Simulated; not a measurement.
Values are calculated unless marked as measured or tabulated.
Se2+, 32 electrons, occupied as [Ar] 3d10 4s2 4p2.

Level of theory: scalar-relativistic Kohn-Sham, exchange-only PBE, spin-unpolarised, spherical densities, finite nucleus; Fermi nuclear charge, rms radius 4.14 fm (a radial shooting solver on a logarithmic mesh with Libxc functionals).

Energy parts (hartree):
part                   energy
total             -2427.23985
kinetic            2478.30068
electron-nucleus  -5828.42785
Hartree            1008.46316
exchange            -85.57585

Orbitals (lengths in bohr, moments of r in powers of bohr; <r^-3> diverges for s and p1/2; r(max) is where P^2 peaks):
orbital	occ.	eigenvalue (hartree)	<r^-3>	<1/r>	r(max)	<r^2>
1s	2	-460.3949	-	34.56	0.02880	0.002616
2s	2	-59.85998	-	7.632	0.1645	0.04528
2p	6	-52.75229	1227	7.475	0.1317	0.03585
3s	2	-8.62616	-	2.488	0.5021	0.3795
3p	6	-6.40394	174.2	2.336	0.5002	0.4078
3d	10	-2.73583	20.00	2.034	0.4523	0.4945
4s	2	-1.34429	-	0.7801	1.471	3.274
4p	2	-0.89966	15.14	0.6509	1.695	4.636

The highest occupied level is 4p at -24.481 eV. Summed over all electrons, <r^2> = 24.28 bohr^2, which gives a Langevin (diamagnetic) susceptibility term of -19.2 x 10^-6 cm^3/mol.

The run behind this took 0.13 s on one thread (processor not recorded).
